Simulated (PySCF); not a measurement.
Atomic charges by several schemes

Species: benzylamine, C7H9N.
Cartesian coordinates in Å at the PBE0-D3(BJ)/def2-SVP level; atoms count from 1:
```
atom  x, y, z in Å
N1     2.7530   -0.1228    0.4553
C2     1.8364    0.9048   -0.0118
C3     0.3891    0.4788   -0.1032
C4    -0.1127   -0.1145   -1.2676
C5    -1.4260   -0.5766   -1.3286
C6    -2.2629   -0.4505   -0.2203
C7    -1.7786    0.1421    0.9453
C8    -0.4643    0.6020    0.9995
H9     2.6937   -0.9356   -0.1566
H10    2.4547   -0.4539    1.3719
H11    2.1792    1.2499   -1.0011
H12    1.9196    1.7738    0.6614
H13    0.5371   -0.2096   -2.1432
H14   -1.8010   -1.0326   -2.2483
H15   -3.2940   -0.8087   -0.2671
H16   -2.4308    0.2519    1.8153
H17   -0.0918    1.0730    1.9146
```

Density: PBE0/pcSseg-1 (PySCF); schemes: Mulliken, IAO, Hirshfeld and ESP-fitted. Isolated species at its PBE0-D3(BJ)/def2-SVP geometry (one conformer only).

Question: Tabulate the Mulliken, IAO, Hirshfeld and ESP-fitted charges.

Answer: In e:

| atom | environment | Mulliken | IAO | Hirshfeld | ESP-fitted |
| --- | --- | --- | --- | --- | --- |
| N1 | primary amine nitrogen | -0.433 | -0.561 | -0.241 | -0.993 |
| C2 | sp3 carbon bound to nitrogen | +0.035 | -0.150 | -0.027 | +0.408 |
| C3 | substituted aromatic carbon | -0.278 | -0.015 | -0.003 | -0.190 |
| C4 | aromatic CH carbon | -0.045 | -0.160 | -0.055 | -0.142 |
| C5 | aromatic CH carbon | -0.082 | -0.147 | -0.050 | -0.153 |
| C6 | aromatic CH carbon | -0.088 | -0.155 | -0.053 | -0.069 |
| C7 | aromatic CH carbon | -0.081 | -0.147 | -0.050 | -0.158 |
| C8 | aromatic CH carbon | -0.045 | -0.160 | -0.055 | -0.147 |
| H9 | N–H hydrogen | +0.168 | +0.240 | +0.104 | +0.375 |
| H10 | N–H hydrogen | +0.168 | +0.240 | +0.104 | +0.372 |
| H11 | methylene hydrogen | +0.123 | +0.141 | +0.042 | +0.013 |
| H12 | methylene hydrogen | +0.123 | +0.141 | +0.042 | +0.008 |
| H13 | aromatic hydrogen | +0.073 | +0.142 | +0.046 | +0.146 |
| H14 | aromatic hydrogen | +0.097 | +0.150 | +0.050 | +0.132 |
| H15 | aromatic hydrogen | +0.096 | +0.150 | +0.050 | +0.113 |
| H16 | aromatic hydrogen | +0.097 | +0.150 | +0.050 | +0.134 |
| H17 | aromatic hydrogen | +0.073 | +0.142 | +0.046 | +0.151 |

Mean size of the charges over all atoms: ESP-fitted 0.218 e, IAO 0.176 e, Mulliken 0.124 e, Hirshfeld 0.063 e. Each set sums to the total charge, 0, to within 0.001 e. The IAO scheme counts the electrons in orthogonalised intrinsic atomic orbitals, a minimal basis polarised so that it spans the occupied orbitals exactly.

Lowest charge. All schemes agree: Mulliken N1 (-0.433); IAO N1 (-0.561); Hirshfeld N1 (-0.241); ESP-fitted N1 (-0.993).

Highest charge. The schemes don't all agree: Mulliken H9 and H10 (+0.168); IAO H9 and H10 (+0.240); Hirshfeld H9 and H10 (+0.104); ESP-fitted C2 (+0.408).

Question: How closely do the schemes follow one another over all atoms?

Answer: Correlation coefficient and root-mean-square difference: IAO with Hirshfeld 0.99, 0.127 e; Mulliken with Hirshfeld 0.88, 0.094 e; Hirshfeld with ESP-fitted 0.88, 0.244 e; Mulliken with ESP-fitted 0.88, 0.190 e; Mulliken with IAO 0.87, 0.105 e; IAO with ESP-fitted 0.81, 0.189 e.

Question: How many electrons does the Mulliken scheme count on C4?

Answer: Z − q = 6 − (-0.045) = 6.045.

Question: Sum the charges by element, for elements with more than one atom.

Answer: 
| element | atoms | Mulliken | IAO | Hirshfeld | ESP-fitted |
| --- | --- | --- | --- | --- | --- |
| C | 7 | -0.585 | -0.935 | -0.293 | -0.451 |
| H | 9 | +1.018 | +1.496 | +0.535 | +1.445 |

Cost: the PBE0/pcSseg-1 NMR shielding run behind this (17 atoms in its input) took 18 s (wall time) on one thread (processor not recorded).
